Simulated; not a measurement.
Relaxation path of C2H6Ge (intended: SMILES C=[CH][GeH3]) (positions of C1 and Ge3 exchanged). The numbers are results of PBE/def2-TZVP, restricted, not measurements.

```xyz
9

C     -1.2993     0.0889     0.0038
C      0.5466     0.0874     0.5453
Ge     1.5147    -0.1781    -0.3307
H      1.2820    -0.3988    -1.3676
H      2.5518    -0.1755    -0.0116
H      0.7951     0.3063     1.5786
H     -2.0757    -0.9719     0.8248
H     -1.4064    -0.2483    -1.5056
H     -1.9089     1.4901     0.2631
```
Charge 0, spin multiplicity 1.

Energy above the end point at the optimiser's evaluations (trial steps that it rejected included):

```
evaluation | kcal/mol
        1 | ############################## 463.72
        2 | ############ 182.10
        3 | #### 55.75
        4 | # 8.80
        5 |  0.80
        6 |  0.03
        7 |  0.00
        8 |  0.00
        9 |  0.00
```

Distances along the way (Å):

| evaluation | C1–H4 | C1–H5 | Ge3–H7 | Ge3–H8 |
|---|---|---|---|---|
| 1 | 2.96 | 3.86 | 3.85 | 3.15 |
| 2 | 3.07 | 4.04 | 3.78 | 3.09 |
| 4 | 3.24 | 4.22 | 3.58 | 2.93 |
| 5 | 3.44 | 4.28 | 3.65 | 2.93 |
| 7 | 3.51 | 4.30 | 3.67 | 3.03 |
| 9 | 3.51 | 4.30 | 3.67 | 3.02 |

Outcome: it relaxes to an isomer of the intended structure, SMILES C[CH]=[GeH2]; minimum (Cs). No H migrates: the exchange already puts H4 and H5 on Ge3 and the three germyl H atoms around C1. Another start of this set ends 12.4 kcal/mol lower at this level (the intended structure, SMILES C=[CH][GeH3]; Cs).
